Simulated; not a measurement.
Results of a calculation; reference values are marked as such.
Np4+, configuration [Xe] 4f14 5d10 5f3 6s1 6p6 7p1 (not the ground configuration).

Level of theory: Dirac Kohn-Sham, PBE, spin-unpolarised, spherical densities, finite nucleus; open shells fill j = l - 1/2 first; Fermi nuclear charge, rms radius 5.7436 fm (a radial shooting solver on a logarithmic mesh with Libxc functionals).

Energy parts (eV):
total: -785188.54
kinetic: 965773.24
electron-nucleus: -2026018.74
Hartree: 288293.07
exchange-correlation: -13236.11

Orbitals (lengths in bohr, moments of r in powers of bohr; r(max) is where P^2 peaks; r(90%) holds 90 % of the orbital's charge):
[
 {"orbital": "1s1/2", "occ.": "2", "eigenvalue (eV)": "-118781.7", "r(max)": "0.007972", "<1/r>": "124.8", "<r^2>": "0.0002542", "r(90%)": "0.0249", "small-component weight": "1.30e-01"},
 {"orbital": "2s1/2", "occ.": "2", "eigenvalue (eV)": "-22315.57", "r(max)": "0.04778", "<1/r>": "31.65", "<r^2>": "0.003737", "r(90%)": "0.0881", "small-component weight": "3.08e-02"},
 {"orbital": "2p1/2", "occ.": "2", "eigenvalue (eV)": "-21551.51", "r(max)": "0.03397", "<1/r>": "31.64", "<r^2>": "0.002565", "r(90%)": "0.0762", "small-component weight": "3.10e-02"},
 {"orbital": "2p3/2", "occ.": "4", "eigenvalue (eV)": "-17512.93", "r(max)": "0.04303", "<1/r>": "23.08", "<r^2>": "0.003729", "r(90%)": "0.0899", "small-component weight": "2.61e-02"},
 {"orbital": "3s1/2", "occ.": "2", "eigenvalue (eV)": "-5689.030", "r(max)": "0.1349", "<1/r>": "11.51", "<r^2>": "0.02417", "r(90%)": "0.214", "small-component weight": "1.06e-02"},
 {"orbital": "3p1/2", "occ.": "2", "eigenvalue (eV)": "-5336.047", "r(max)": "0.1247", "<1/r>": "11.42", "<r^2>": "0.02167", "r(90%)": "0.206", "small-component weight": "1.06e-02"},
 {"orbital": "3p3/2", "occ.": "4", "eigenvalue (eV)": "-4402.921", "r(max)": "0.1427", "<1/r>": "9.158", "<r^2>": "0.02778", "r(90%)": "0.232", "small-component weight": "9.13e-03"},
 {"orbital": "3d3/2", "occ.": "4", "eigenvalue (eV)": "-3837.185", "r(max)": "0.1097", "<1/r>": "9.062", "<r^2>": "0.02081", "r(90%)": "0.207", "small-component weight": "9.02e-03"},
 {"orbital": "3d5/2", "occ.": "6", "eigenvalue (eV)": "-3648.927", "r(max)": "0.1144", "<1/r>": "8.610", "<r^2>": "0.02244", "r(90%)": "0.214", "small-component weight": "8.66e-03"},
 {"orbital": "4s1/2", "occ.": "2", "eigenvalue (eV)": "-1494.283", "r(max)": "0.3001", "<1/r>": "4.935", "<r^2>": "0.1119", "r(90%)": "0.451", "small-component weight": "3.86e-03"},
 {"orbital": "4p1/2", "occ.": "2", "eigenvalue (eV)": "-1333.642", "r(max)": "0.2958", "<1/r>": "4.827", "<r^2>": "0.1113", "r(90%)": "0.453", "small-component weight": "3.77e-03"},
 {"orbital": "4p3/2", "occ.": "4", "eigenvalue (eV)": "-1089.006", "r(max)": "0.3305", "<1/r>": "4.050", "<r^2>": "0.1386", "r(90%)": "0.504", "small-component weight": "3.21e-03"},
 {"orbital": "4d3/2", "occ.": "4", "eigenvalue (eV)": "-831.4622", "r(max)": "0.3181", "<1/r>": "3.871", "<r^2>": "0.1376", "r(90%)": "0.512", "small-component weight": "3.00e-03"},
 {"orbital": "4d5/2", "occ.": "6", "eigenvalue (eV)": "-786.5952", "r(max)": "0.3280", "<1/r>": "3.712", "<r^2>": "0.1462", "r(90%)": "0.527", "small-component weight": "2.86e-03"},
 {"orbital": "4f5/2", "occ.": "6", "eigenvalue (eV)": "-448.0231", "r(max)": "0.2784", "<1/r>": "3.449", "<r^2>": "0.1391", "r(90%)": "0.534", "small-component weight": "2.52e-03"},
 {"orbital": "4f7/2", "occ.": "8", "eigenvalue (eV)": "-436.2184", "r(max)": "0.2827", "<1/r>": "3.390", "<r^2>": "0.1433", "r(90%)": "0.542", "small-component weight": "2.47e-03"},
 {"orbital": "5s1/2", "occ.": "2", "eigenvalue (eV)": "-369.9963", "r(max)": "0.6219", "<1/r>": "2.198", "<r^2>": "0.4772", "r(90%)": "0.922", "small-component weight": "1.26e-03"},
 {"orbital": "5p1/2", "occ.": "2", "eigenvalue (eV)": "-306.9005", "r(max)": "0.6389", "<1/r>": "2.088", "<r^2>": "0.5166", "r(90%)": "0.965", "small-component weight": "1.16e-03"},
 {"orbital": "5p3/2", "occ.": "4", "eigenvalue (eV)": "-248.0860", "r(max)": "0.7105", "<1/r>": "1.800", "<r^2>": "0.6421", "r(90%)": "1.08", "small-component weight": "9.70e-04"},
 {"orbital": "5d3/2", "occ.": "4", "eigenvalue (eV)": "-154.9955", "r(max)": "0.7652", "<1/r>": "1.583", "<r^2>": "0.8042", "r(90%)": "1.22", "small-component weight": "7.79e-04"},
 {"orbital": "5d5/2", "occ.": "6", "eigenvalue (eV)": "-146.1644", "r(max)": "0.7883", "<1/r>": "1.524", "<r^2>": "0.8564", "r(90%)": "1.26", "small-component weight": "7.38e-04"},
 {"orbital": "6s1/2", "occ.": "1", "eigenvalue (eV)": "-92.1081", "r(max)": "1.304", "<1/r>": "0.9571", "<r^2>": "2.175", "r(90%)": "1.97", "small-component weight": "3.30e-04"},
 {"orbital": "6p1/2", "occ.": "2", "eigenvalue (eV)": "-72.6623", "r(max)": "1.408", "<1/r>": "0.8649", "<r^2>": "2.614", "r(90%)": "2.17", "small-component weight": "2.76e-04"},
 {"orbital": "6p3/2", "occ.": "4", "eigenvalue (eV)": "-61.4757", "r(max)": "1.577", "<1/r>": "0.7549", "<r^2>": "3.281", "r(90%)": "2.43", "small-component weight": "2.23e-04"},
 {"orbital": "5f5/2", "occ.": "3", "eigenvalue (eV)": "-47.8708", "r(max)": "0.9858", "<1/r>": "1.060", "<r^2>": "1.781", "r(90%)": "1.91", "small-component weight": "3.82e-04"},
 {"orbital": "5f7/2", "occ.": "0", "eigenvalue (eV)": "-46.7095", "r(max)": "1.003", "<1/r>": "1.039", "<r^2>": "1.848", "r(90%)": "1.94", "small-component weight": "3.69e-04"},
 {"orbital": "6d3/2", "occ.": "0", "eigenvalue (eV)": "-37.2856", "r(max)": "1.946", "<1/r>": "0.5846", "<r^2>": "5.361", "r(90%)": "3.15", "small-component weight": "1.39e-04"},
 {"orbital": "6d5/2", "occ.": "0", "eigenvalue (eV)": "-36.0535", "r(max)": "2.008", "<1/r>": "0.5659", "<r^2>": "5.689", "r(90%)": "3.25", "small-component weight": "1.32e-04"},
 {"orbital": "7s1/2", "occ.": "0", "eigenvalue (eV)": "-33.3218", "r(max)": "2.781", "<1/r>": "0.4411", "<r^2>": "9.503", "r(90%)": "4.09", "small-component weight": "8.89e-05"},
 {"orbital": "7p1/2", "occ.": "1", "eigenvalue (eV)": "-27.6315", "r(max)": "3.116", "<1/r>": "0.3925", "<r^2>": "11.92", "r(90%)": "4.59", "small-component weight": "7.28e-05"},
 {"orbital": "7p3/2", "occ.": "0", "eigenvalue (eV)": "-25.0431", "r(max)": "3.435", "<1/r>": "0.3565", "<r^2>": "14.22", "r(90%)": "4.99", "small-component weight": "6.30e-05"}
]

The highest occupied level is 7p1/2 at -27.631 eV. The configuration is held as typed, so some empty levels lie below it. The density falls to 0.001 e/bohr^3 at r = 4.26 bohr.

The run behind this needed 0.29 s of wall time on one thread (processor not recorded).
